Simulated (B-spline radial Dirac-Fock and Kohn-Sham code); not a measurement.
Method: independent-particle rates on relativistic LDA orbitals of the hole state (multipoles up to L = 3, Coulomb Auger matrix elements, transition energies from Dirac-Fock). Computed with a radial B-spline solver. Free neutral atoms.

Q: Order these holes by natural width, smallest first.
A. Ga M4 (3d3/2)
B. At L3 (2p3/2)
C. Cr K (1s)
D. Se K (1s)
E. Po M4 (3d3/2)

A: A (0.0106 eV), C (1.01 eV), D (2.24 eV), E (2.89 eV), B (6.64 eV).
